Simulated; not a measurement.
Consider the redistribution: `F[C@H]1C[Si@@H]1Br` + `BB(F)OC` → `B[Si@@H]1C[C@H]1F` + `COB(F)Br`.

Program: an electronic-structure code. Geometries: PBE0-D4/def2-TZVP. ΔE: electronic, gas phase. CCSD(T)/CBS adds triple-zeta CCSD(T) − MP2 to the extrapolated MP2 energy (def2 sets, frozen cores). Functionals use def2-TZVPP. B3LYP here is the variant with VWN-RPA as its local correlation; programs differ in this. For Br outer-core shells are correlated without core-valence functions, which leaves a few kJ/mol of doubt a bond. Scalar relativity is left out up to krypton. Each species was taken in one conformer, which may not be the lowest.

```
             level  ΔE (kJ/mol)  difference from CCSD(T)/CBS
            PBE-D4        -29.7                        -19.2
         r2SCAN-D4        -24.7                        -14.2
           PBE0-D4        -18.2                         -7.7
          B3LYP-D4        -15.1                         -4.6
           ωB97X-V         -3.6                          6.9
           ωB97M-V         -7.8                          2.7
            B2PLYP        -12.8                         -2.3
               PBE        -28.8                        -18.3
            r2SCAN        -24.5                        -14.0
              PBE0        -17.5                         -7.0
             B3LYP        -13.6                         -3.1
     HF/def2-TZVPP         14.2                         24.7
    MP2/def2-TZVPP        -13.4                         -2.9
SCS-MP2/def2-TZVPP         -7.2                          3.3
   CCSD/def2-TZVPP         -7.9                          2.6
CCSD(T)/def2-TZVPP        -14.7                         -4.2
     HF/def2-QZVPP         15.2                         25.7
    MP2/def2-QZVPP        -10.7                         -0.2
SCS-MP2/def2-QZVPP         -4.4                          6.1
      HF/CBS(def2)         15.4                         25.9
     MP2/CBS(def2)         -9.2                          1.3
    CCSD/CBS(def2)         -3.7                          6.8
       CCSD(T)/CBS        -10.5                            0
```

Largest T1 diagnostic among the species: 0.017.

In def2-TZVPP, CCSD(T) changes the Hartree–Fock value by −28.9 kJ/mol (the triples alone add −6.8 kJ/mol) and MP2 changes it by −27.6 kJ/mol. From PBE to PBE0 (25 % exact exchange), in def2-TZVPP and without D4, ΔE moves by +11.3 kJ/mol.

CCSD(T)/CBS has its own doubt, a few kJ/mol and more with outer-core shells, so smaller differences from it don't rank the levels.

Wall-clock times of runs on species here (8 to 11 atoms): PBE-D4/def2-TZVPP single point (4 runs), 1.6 to 3.1 s each; B3LYP-D4/def2-TZVPP single point (4 runs), 3.3 to 5.5 s each; wB97X-V/def2-TZVPP single point (4 runs), 4.5 to 10 s each; wB97M-V/def2-TZVPP single point (4 runs), 7.5 to 14 s each; PBE0-D4/def2-TZVP relaxation (4 runs), 17 to 74 s each; CCSD(T)/def2-TZVPP single point (4 runs), 50 s to 2.7 min each. They ran on 2 to 4 threads of Arm Neoverse V1 or Intel Xeon 6975P-C. The hosts were shared with other jobs. The program was a development build.
